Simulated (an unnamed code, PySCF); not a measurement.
Isomers of H4B2Si. All species are isolated molecules in the gas phase. One relaxed conformer stands for each flexible species; it need not be the lowest. Strings in code marks are SMILES.

Quantity: electronic energy of isomers of H4B2Si relative to `B1B[SiH2]1`, in kcal/mol. The restricted reference of `B=B[SiH3]`, `[H]/B=[SiH]\B` and `BB=[SiH2]` is unstable towards unrestricted orbitals.

Level 1: frozen-core CCSD(T)/cc-pVQZ // B3LYP-D3(BJ)/def2-TZVP (unnamed code)
Level 2: B3LYP-D3(BJ)/def2-TZVP (PySCF)
Level 3: PBE-D3(BJ)/def2-TZVP // B3LYP-D3(BJ)/def2-TZVP (PySCF)
Level 4: HF/cc-pVQZ // B3LYP-D3(BJ)/def2-TZVP (unnamed code)

| species | level 1 | level 2 | level 3 | level 4 |
|---|---|---|---|---|
| `B=B[SiH3]` | 39.7 | 38.3 | 47.9 | 20.4 |
| `[H]/B=[SiH]\B` | 20.8 | 18.3 | 23.4 | 9.43 |
| `BB=[SiH2]` | 16.4 | 11.5 | 17.2 | 3.25 |
